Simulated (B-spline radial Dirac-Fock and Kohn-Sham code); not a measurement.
Cross section and asymmetry of the 6p3/2 subshell of Th

System: neutral thorium in the configuration [Rn] 5f1 6d1 7s2 (not the ground configuration). The computed 6p3/2 threshold is 23.25 eV; without correlation, outer thresholds are uncertain by 1 to 2 eV. With an open shell the threshold is an average over the terms of the final ion.

Method: a relativistic central-field model (Hartree-Slater potential of the initial state, Latter tail, multipole expansion of the photon field, Dirac-Fock thresholds). Computed with a radial B-spline solver. Interchannel coupling and autoionising resonances are not included, so magnitudes near threshold are approximate.

```csv
kinetic energy (eV),σ (Mb),β
1.5,15.2,1.48
1.9,14.3,1.55
2.3,13.4,1.63
2.9,12.4,1.70
3.7,11.2,1.76
4.6,9.98,1.83
5.7,8.70,1.89
7.2,7.39,1.93
9.0,6.11,1.97
11.2,4.88,1.99
14.0,3.76,1.98
17.5,2.78,1.93
21.9,1.99,1.84
27.4,1.38,1.68
34.2,0.924,1.45
42.8,0.615,1.14
53.5,0.412,0.78
66.9,0.283,0.39
83.7,0.197,0.04
104.7,0.141,-0.19
130.9,0.104,-0.28
163.6,0.0795,-0.23
204.6,0.0611,-0.09
255.8,0.0472,0.10
319.9,0.0365,0.31
400.0,0.0281,0.52
```

The cross section shows no minimum in this range. It is largest at the lowest energy, 15.2 Mb. β ranges from -0.28 (at 130.9 eV) to 1.99.
